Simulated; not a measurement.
Reactions of CH7NSi (`C[SiH2]N`).

Isolated molecules relaxed with PBE0-D4/def2-TZVP; ΔE leaves out vibrations. CCSD(T)/CBS adds triple-zeta CCSD(T) − MP2 to the extrapolated MP2 energy (def2 sets, frozen cores). This one scheme is used for every species, atoms too. DFT in def2-TZVPP. B3LYP here is the variant with VWN-RPA as its local correlation; programs differ in this. Open shells (•) are unrestricted, without spin–orbit coupling. Spin–orbit coupling would lower the free atoms: a little for F. Bonds to Ge, Ti are less sure, by a few kJ/mol each and by 10 to 20 or more in all where they break to atoms, as the def2 sets lack core-valence functions. Scalar relativity is left out up to krypton. Each species was taken in one conformer, which may not be the lowest.

```csv
reaction,CCSD(T)/CBS(def2) (kJ/mol)
`C[SiH2]N` + `FC1OCO1` → `CC1(F)OCO1` + `N[SiH3]`,12
`C[SiH2]N` + `[NH2][GeH2][NH2]` → `N[SiH2][NH][GeH2][NH2]` + CH₄,-83
`C[SiH2]N` + F• → `C[SiH]N`• + H–F,-189
`C[SiH2]N` + `[SH][Ti]([Cl])([Cl])[Cl]` → `C[SiH2][S][Ti]([Cl])([Cl])[Cl]` + NH₃,?
`C[SiH2]N` + `C[SiH2]O` → `C[SiH2]O[SiH2]N` + CH₄,-136
```

Problem. Fill in the missing values. (Best estimate.)

Solution. Computed: `C[SiH2]N` + `[SH][Ti]([Cl])([Cl])[Cl]` → `C[SiH2][S][Ti]([Cl])([Cl])[Cl]` + NH₃: -41.1 kJ/mol.

Largest T1 diagnostic: 0.026, for `[SH][Ti]([Cl])([Cl])[Cl]`, so its coupled-cluster energy is less sure.

Wall-clock times of runs on species here: PBE0-D4/def2-TZVP vibrational analysis (11 runs), 1.2 s to 3.7 min each. They ran on 2 to 4 threads of various AMD EPYC and Arm Neoverse processors (where recorded), plus one NVIDIA H100 GPU for one of the runs. Some shared hosts and GPUs; development build.
